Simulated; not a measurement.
At4+, configuration [Xe] 4f14 5d9.75 6s2 6p1.25 (fractional occupations, a model configuration).

Calculated with a radial shooting solver on a logarithmic mesh with Libxc functionals: scalar-relativistic Kohn-Sham, PBE, spin-unpolarised, spherical densities, point nucleus.

Energy parts (eV):
part                       energy
total                  -622164.12
kinetic                 711320.66
electron-nucleus      -1555937.14
Hartree                 233601.18
exchange-correlation    -11148.82

Orbitals (lengths in bohr, moments of r in powers of bohr; <r^-3> diverges for s and p1/2):
orbital  occ.  eigenvalue (eV)      <r^2>  <r^-3>      <r>
1s          2        -95989.71  0.0003248       -  0.01528
2s          2        -17438.17   0.004905       -  0.06427
2p          6        -14832.14   0.004236   34190  0.05883
3s          2        -4288.307    0.03148       -   0.1658
3p          6        -3549.248    0.03294    8043   0.1685
3d         10        -2831.480    0.02731   952.5   0.1528
4s          2        -1043.921     0.1488       -   0.3632
4p          6        -801.9641     0.1713    2020   0.3884
4d         10        -533.0175     0.1903   213.7   0.4063
4f         14        -238.7975     0.2069   45.02   0.4175
5s          2        -230.3894     0.6937       -   0.7875
5p          6        -160.4998     0.8953   411.7   0.8925
5d       9.75         -82.6819      1.391   31.79    1.104
5f          0         -23.0078      6.074   1.453    2.262
6s          2         -58.5800      3.611       -    1.801
6p       1.25         -42.5647      5.205   65.30    2.161
7s          0         -24.7358      14.56       -    3.626

The highest occupied level is 6p at -42.565 eV. The density falls to 0.001 e/bohr^3 at r = 3.52 bohr. Summed over all electrons, <r^2> = 40.74 bohr^2, which gives a Langevin (diamagnetic) susceptibility term of -32.3 x 10^-6 cm^3/mol.

Run on one thread of a shared host, so times are rough (Arm Neoverse V2): 0.17 s of CPU time, 0.17 s wall, 14 iterations on 2554 mesh points.
